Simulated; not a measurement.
All-electron atom: Rg in [Rn] 5f14 6d10 7s1 (a chosen configuration; the ground configuration is not known). Calculated with a radial shooting solver on a logarithmic mesh with Libxc functionals: scalar-relativistic Kohn-Sham, PBE, spin-polarised, spherical densities, finite nucleus; open shells are filled with parallel spins first (spin-orbit coupling, left out, can overturn this in heavy ions); Fermi nuclear charge, rms radius 6.05 fm (estimated from 0.836 A^(1/3) + 0.57 fm).

Local quantities along the radius. ELF = 1/(1 + alpha^2) is the electron localisation function; alpha = (tau - tau_W)/tau_unif compares the Pauli kinetic energy density with that of the uniform gas (summed over spins); r v_xc is r times the local exchange-correlation potential of spin up (hartree bohr); -r V(r) is the screened charge that the Kohn-Sham potential of spin up presents (atomic units). tau is taken from the large components.

r (bohr),ELF,alpha,r v_xc,-r V(r)
0.0009876,1.000,0.01783,-0.2140,110.2
0.001349,0.999,0.02372,-0.2465,109.8
0.001843,0.999,0.03337,-0.2859,109.4
0.002518,0.997,0.05043,-0.3308,108.8
0.00344,0.993,0.08352,-0.3788,108.0
0.0047,0.977,0.1547,-0.4252,106.9
0.006421,0.906,0.3227,-0.4640,105.5
0.008772,0.663,0.7130,-0.4916,103.7
0.01198,0.373,1.296,-0.5125,101.4
0.01637,0.378,1.282,-0.5738,98.55
0.02237,0.631,0.7652,-0.7205,94.97
0.03056,0.755,0.5697,-0.8477,90.51
0.04174,0.581,0.8485,-0.8875,85.08
0.05703,0.348,1.370,-0.8996,78.62
0.07791,0.588,0.8371,-1.119,71.22
0.1064,0.663,0.7126,-1.250,62.87
0.1454,0.345,1.378,-1.177,53.77
0.1986,0.595,0.8243,-1.434,44.47
0.2714,0.650,0.7338,-1.498,35.36
0.3737,0.290,1.565,-1.245,26.70
0.5106,0.630,0.7666,-1.504,19.23
0.6975,0.539,0.9240,-1.468,12.79
0.9529,0.447,1.112,-1.328,7.997
1.302,0.554,0.8970,-1.268,4.708
1.779,0.493,1.014,-1.155,2.630
2.43,0.380,1.276,-1.004,1.492
3.319,0.211,1.935,-0.7534,0.8650
4.535,0.049,4.416,-0.5279,0.5434
6.195,0.003,17.29,-0.3569,0.3580
8.464,0.000,138.6,-0.1406,0.1406

On this mesh the ELF has minima near r = 0.014, 0.057, 0.15, 0.37, 0.95 bohr, which separate the shells, and maxima near 0.031 (0.75), 0.091 (0.69), 0.23 (0.70), 0.59 (0.64), 1.3 (0.55).

The calculation behind this took 0.51 s of wall time on one thread (processor not recorded).
